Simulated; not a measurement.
Species: Rb+. Configuration: [Ar] 3d10 4s2 4p4 4d2 (not the ground configuration). All-electron calculation, scalar-relativistic Kohn-Sham, PBE, spin-unpolarised, spherical densities, finite nucleus; Fermi nuclear charge, rms radius 4.2036 fm. Program: a radial shooting solver on a logarithmic mesh with Libxc functionals.

Normalised radial functions P(r) = r R(r), r in bohr:

```
   r/bohr * 5p (the largest magnitude, 0.49, reaches the edge; | marks zero)
 0.002859                             *
 0.003844                             *
  0.00521                             *
 0.007004                             *
 0.009417                             *
  0.01276                             *
  0.01716                             |*
  0.02307                             |*
  0.03102                             | *
  0.04204                             |  *
  0.05652                             |   *
  0.07599                             |   *
   0.1022                             |    *
   0.1385                             |  *
   0.1861                             *
   0.2503                         *   |
   0.3365                      *      |
    0.456                       *     |
   0.6131                             *
   0.8243                             |       *
    1.117                             |            *
    1.502                             |          *
    2.019                             *
    2.715              *              |
     3.68   *                         |
    4.947  *                          |
    6.651          *                  |
    8.942                     *       |
    12.12                           * |
    16.29                             *
```

5p (empty): eigenvalue -5.093 eV, 3 radial nodes at r = 0.187, 0.625, 2.01 bohr, <r> = 5.03 bohr, 90 % of the charge inside 7.36 bohr.

Cost: the calculation behind this took 0.11 s on one thread (processor not recorded).
